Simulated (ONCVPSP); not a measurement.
# How hard is this tantalum ONCV potential?

| Item | Value |
| --- | --- |
| Element | tantalum (Ta) |
| Generator | ONCVPSP 4.0.1 |
| Type | optimised norm-conserving Vanderbilt (ONCV) |
| Functional | PBE |
| Relativity | fully relativistic |
| Frozen core | [Kr] 4d10 4f14 |
| Valence charge | 13 |
| Reference configuration | 5s2 5p6 5d3 6s1.75 6p0.25 |
| Partial waves | 5s+6s: rc 1.45 bohr, ncon 3, nbas 7, qcut 7.3 1/bohr, 2 projectors; 5p+6p: rc 1.95 bohr, ncon 4, nbas 7, qcut 5.9 1/bohr, 2 projectors; 5d: rc 2.75 bohr, ncon 4, nbas 9, qcut 6.2 1/bohr, 2 projectors, debl 2.2 Ha |
| Local potential | polynomial inside 0.95 bohr (lpopt 5, dvloc0 -1 Ha) |
| Core correction | polynomial model core, fcfact 0.45 |

Open shells are filled in proportion to 2j + 1.

**Question.** For each optimised wave give the share of its norm inside rc, the residual kinetic energy above qcut (Ha) and the cutoffs (Ha) for errors of 10, 1, 0.1 and 0.01 mHa per electron.

**Answer.**

```json
{"wave": "5s", "norm inside rc": "0.839", "residual KE": "4.1e-05", "10 mHa": "17.3", "1 mHa": "21.5", "0.1 mHa": "25.5", "0.01 mHa": "68.6"}
{"wave": "6s", "norm inside rc": "0.041", "residual KE": "1.4e-05", "10 mHa": "13.6", "1 mHa": "19.4", "0.1 mHa": "23.6", "0.01 mHa": "27.9"}
{"wave": "5p j=3/2", "norm inside rc": "0.902", "residual KE": "8.0e-06", "10 mHa": "7.8", "1 mHa": "9.9", "0.1 mHa": "11.6", "0.01 mHa": "16.5"}
{"wave": "6p j=3/2", "norm inside rc": "0.025", "residual KE": "6.0e-06", "10 mHa": "5.0", "1 mHa": "7.6", "0.1 mHa": "9.6", "0.01 mHa": "16.0"}
{"wave": "5p j=1/2", "norm inside rc": "0.941", "residual KE": "1.5e-06", "10 mHa": "9.6", "1 mHa": "12.3", "0.1 mHa": "14.4", "0.01 mHa": "16.2"}
{"wave": "6p j=1/2", "norm inside rc": "0.032", "residual KE": "4.1e-06", "10 mHa": "6.4", "1 mHa": "9.3", "0.1 mHa": "11.7", "0.01 mHa": "14.2"}
{"wave": "5d j=5/2", "norm inside rc": "0.734", "residual KE": "1.6e-08", "10 mHa": "8.5", "1 mHa": "11.2", "0.1 mHa": "13.5", "0.01 mHa": "15.4"}
{"wave": "d projector 2 j=5/2", "norm inside rc": "0.188", "residual KE": "3.4e-07", "10 mHa": "9.8", "1 mHa": "12.7", "0.1 mHa": "15.1", "0.01 mHa": "16.8"}
{"wave": "5d j=3/2", "norm inside rc": "0.769", "residual KE": "2.1e-08", "10 mHa": "8.8", "1 mHa": "11.5", "0.1 mHa": "13.8", "0.01 mHa": "15.6"}
{"wave": "d projector 2 j=3/2", "norm inside rc": "0.190", "residual KE": "4.7e-07", "10 mHa": "10.1", "1 mHa": "12.9", "0.1 mHa": "15.3", "0.01 mHa": "17.0"}
```

The occupied waves need 22 Ha and 26 Ha for 1 and 0.1 mHa. Note: ghosts flagged at negative energy: s at -89.2 eV; GHOST(+) flagged for d5/2 at 73.7 eV, p3/2 at 107.7 eV, p1/2 at 126.9 eV, d3/2 at 147.4 eV. A true bound ghost makes a file unfit for plane-wave use. 1 of 4 tests not solved or not reliable.

Time and hardware: the ONCVPSP run behind this needed 8 s (wall time) on one thread (processor not recorded).
